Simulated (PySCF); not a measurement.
C4H10N, SMILES CC(C)(C)[NH], multiplicity 2. The structure is a stationary point at B3LYP-D3(BJ)/def2-SVP. The isomer is the one that the SMILES or the coordinates give; other isomers of the formula were not compared. One conformer was computed; it need not be the lowest.

The numbers are results of B3LYP-D3(BJ)/def2-SVP run with PySCF, not measurements.

Harmonic wavenumbers (cm⁻¹): 203, 237, 268, 269, 336, 346, 418, 447, 462, 751, 921, 922, 933, 952, 1004, 1021, 1141, 1204, 1236, 1341, 1370, 1385, 1406, 1445, 1456, 1456, 1469, 1475, 1490, 3023, 3025, 3035, 3106, 3110, 3118, 3119, 3123, 3125, 3354. Rotational constants (GHz): 4.801, 4.747, 4.460; symmetry number 1.

Question: Work out the zero-point energy and the ideal-gas rigid-rotor harmonic-oscillator thermochemistry at 298.15 K and 1 atm.

Answer: ZPE = ½ Σ hcν = ½ × 58504 cm⁻¹ = 349.93 kJ/mol. H − E(el) = 370.38 kJ/mol. Entropy in J/(mol K): translation 162.11, rotation 106.95, vibration 55.32, spin 5.76, total 330.14. G − E(el) = 271.95 kJ/mol. Cp = 113.98 J/(mol K).
